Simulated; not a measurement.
Consider the redistribution: `F[Si](F)(Cl)Cl` + `BCBN` → `N[Si](F)(F)Cl` + `BCBCl`.

Program: an electronic-structure code. Geometries: PBE0-D4/def2-TZVP. ΔE: electronic, gas phase. CCSD(T)/CBS adds triple-zeta CCSD(T) − MP2 to the extrapolated MP2 energy (def2 sets, frozen cores). This one scheme is used for every species. DFT in def2-TZVPP. HSE06 is defined as in plane-wave codes. One conformer a species, not always the lowest.

Is it downhill or uphill in electronic energy at CCSD(T)/CBS, and by how much? (Best estimate.)

Computed: Uphill: ΔE = +57.7 kJ/mol.

What do these levels give: PBE-D4, r2SCANh-D4, r2SCANh, HSE06, HF/def2-SVP, MP2/def2-QZVPP? (Estimate.)

The program gave: PBE-D4 64.5, r2SCANh-D4 59.5, r2SCANh 59.5, HSE06 60.7, HF/def2-SVP 49.0, MP2/def2-QZVPP 58.4 kJ/mol.

Largest T1 diagnostic among the species: 0.012.

Leaving LDA and LC-ωPBE aside and taking each functional with its dispersion term where it has one, the values, not all of them listed here, spread over 7.8 kJ/mol, from BHLYP-D4 to PBE-D4. At CCSD(T), def2-SVP lies +7.2 kJ/mol from the extrapolated value and def2-TZVPP −0.7 kJ/mol.

Wall times of runs on species here: PBE0-D4/def2-TZVP vibrational analysis (3 runs), 19 s to 2.4 min each. They ran on 2 threads of AMD EPYC 7R13 or Arm Neoverse V1, plus one NVIDIA H100 GPU for one of the runs. Shared hosts and GPUs; development build.
